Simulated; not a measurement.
The program was given this input:
Input:
```yaml
crystal:
  periodic: [false, false, false]
  atoms:
    - {symbol: O, position_ang: [-0.99137293, -0.41510927, -0.01014316]}
    - {symbol: C, position_ang: [-0.01963911, 0.48345889, 0.05321559]}
    - {symbol: O, position_ang: [1.13511345, 0.11484008, 0.00332726]}
    - {symbol: H, position_ang: [-0.65911069, -1.43747089, 0.07741584]}
    - {symbol: H, position_ang: [-0.33867637, 1.54200555, -0.10454970]}
basis:
  gaussian:
    orbitals: cc-pVDZ
hamiltonian:
  xc: hf
relax: {}
```

Problem. What does this run give for the total energy at the end of the optimisation, dipole moment, Mulliken (on the basis functions themselves) charges in atom order?

Solution. 
- total energy at the end of the optimisation: -188.7834 Eh
- dipole moment: 1.61 D
- Mulliken (on the basis functions themselves) charges in atom order: O1 -0.27, C2 0.40, O3 -0.35, H4 0.18, H5 0.05
